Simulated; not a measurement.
The numbers below are computed, except where a source is named.
N, 7 electrons, occupied as 2s2 2p3 3p2 (not the ground configuration). Level of theory: Dirac Kohn-Sham, PBE, spin-unpolarised, spherical densities, finite nucleus; open shells fill j = l - 1/2 first; Fermi nuclear charge, rms radius 2.5582 fm (a radial shooting solver on a logarithmic mesh with Libxc functionals).

X-ray form factor f0, the Fourier transform of the density (f0(0) = 7):

sin(theta)/lambda (1/angstrom)  f0 (electrons)
0.05                                     6.212
0.1                                      4.960
0.15                                     4.141
0.2                                      3.572
0.25                                     3.037
0.3                                      2.501
0.4                                      1.540
0.5                                      0.844
0.6                                      0.410
0.8                                      0.050
1                                       -0.010
1.25                                     0.010
1.5                                      0.031
2                                        0.038

The calculation behind this took 0.09 s (wall time) on one thread (processor not recorded).
